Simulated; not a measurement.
Calculated with an electronic-structure code (gas phase, PBE0-D4/def2-TZVP geometries, no zero-point term in ΔE). CBS: MP2 limit from def2 TZ/QZ plus the TZ coupled-cluster correction, frozen cores. This one scheme is used for every species. DFT in def2-TZVPP. For Ge outer-core shells are correlated without core-valence functions, which leaves a few kJ/mol of doubt a bond. Scalar relativity is left out up to krypton. Each species was taken in one conformer, which may not be the lowest.

Consider the formal exchange of groups at a Ge–B bond: `C[B](F)[GeH2][Cl]` + `C#CN` → `C#[C][GeH2][Cl]` + `CB(N)F`.

```json
{"species": "`C[B](F)[GeH2][Cl]`", "BHLYP-D4 energy (Eh)": "-2703.11112"}
{"species": "`C#CN`", "BHLYP-D4 energy (Eh)": "-132.66182"}
{"species": "`C#[C][GeH2][Cl]`", "BHLYP-D4 energy (Eh)": "-2615.17277"}
{"species": "`CB(N)F`", "BHLYP-D4 energy (Eh)": "-220.67920"}
```

Q: Work out ΔE.

A: ΔE = (-2615.17277) + (-220.67920) − (-2703.11112) − (-132.66182) = -0.07903 Eh = -2.15 eV. CCSD(T)/CBS gives -2.21 eV.

Largest T1 diagnostic among the species: 0.012.

From BLYP to BHLYP (50 % exact exchange), in def2-TZVPP and without D4, ΔE moves by −0.17 eV. At CCSD(T), def2-SVP lies −0.04 eV from the extrapolated value and def2-TZVPP −0.05 eV. Leaving LDA and LC-ωPBE aside and taking each functional with its dispersion term where it has one, the values, not all of them listed here, spread over 0.30 eV, from B2PLYP to PBE-D4. LDA lies +0.05 eV from PBE without D4.

Wall-clock times of runs on species here (6 to 10 atoms): PBE-D4/def2-TZVPP single point (4 runs), 0.6 to 2.5 s each; PBE0-D4/def2-TZVP vibrational analysis (4 runs), 15 s to 2.3 min each. They ran on 2 to 4 threads of AMD EPYC 7R13 or Arm Neoverse V2 (where recorded). Some hosts were shared, and the program was a development build.
